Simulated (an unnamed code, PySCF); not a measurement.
Gas-phase reaction (SMILES): C[Si](C)(F)F [difluoro(dimethyl)silane] + [H][H] (H2) → C[SiH](C)F [fluoro(dimethyl)silane] + F (HF); hydrogen cleaves one Si-F bond, a model of a ligand-exchange step.

Geometries: B3LYP-D3(BJ)/def2-TZVP minima from the unnamed code. Valence correlation only, unless marked. Spin-orbit coupling is left out. Non-relativistic. Basis-set limits of correlation are two-point, X^-3; Hartree-Fock from the larger set. The bracket is a focal-point correction in the basis named. Thermal terms are rigid-rotor harmonic-oscillator values from B3LYP-D3(BJ) frequencies (unnamed code or PySCF) at 298.15 K and 1 atm. 1 Eh = 627.5095 kcal/mol.

```tsv
species	E, RI-MP2/CBS(aug-cc-pV(T+d)Z,aug-cc-pV(Q+d)Z)+[CCSD(T)-MP2]/aug-cc-pV(T+d)Z (unnamed code) (Eh)	E, PBE0-D4/def2-TZVPD (unnamed code + dftd4) (Eh)	H - E (Eh)
C[Si](C)(F)F	-568.55400	-568.89965	0.08775
[H][H] (H2)	-1.17524	-1.16831	0.01336
C[SiH](C)F	-469.28036	-469.62147	0.09219
F (HF)	-100.39388	-100.39487	0.01259
```

Work out ΔE and ΔH at 298.15 K at the first level, then ΔH at the second.


1. ΔE = [(-469.28036) + (-100.39388)] - [(-568.55400) + (-1.17524)] = 0.05500 Eh = 34.5 kcal/mol at RI-MP2/CBS(aug-cc-pV(T+d)Z,aug-cc-pV(Q+d)Z)+[CCSD(T)-MP2]/aug-cc-pV(T+d)Z.
2. The terms H - E add up to 0.00367 Eh, so ΔH = (0.05500 + (0.00367))×627.5095 = 36.8 kcal/mol.
3. At PBE0-D4/def2-TZVPD the same steps give ΔE = 32.4 and ΔH = 34.7 kcal/mol, a shift of -2.1 from the first level.
4. These values are not checked against measurement here, since the tables used lack a sound gas-phase enthalpy of formation for at least one species.
